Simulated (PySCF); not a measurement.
# Correlation energy of Bi(2+) (bismuth, charge +2)

[Xe] 4f14 5d10 6s1 6p2, high-spin 4P determinant (an excited configuration). All numbers are calculated (PySCF 2.14, a scalar-relativistic core potential, in def2-QZVPPD with the def2 core potential (60 electrons) (8s6p5d4f1g, 88 functions)). Frozen: 5s2 5p6 5d10; 3 electrons correlated.

| level | correlation energy (mhartree) |
| --- | --- |
| CCSD | -9.60 |
| (T) | -0.05 |
| CCSD(T) | -9.65 |

Diagnostics: T1 = 0.0019, D1 = 0.0036, largest double amplitude 0.028.

Spin-orbit coupling is strong in this species (close to jj coupling), so the high-spin LS determinant is a model state, not a physical level.

Cost of the coupled-cluster step: about 3 core-seconds, for 3 correlated electrons.

Spin-orbit coupling is strong in this species, so the high-spin LS determinant is a model state.
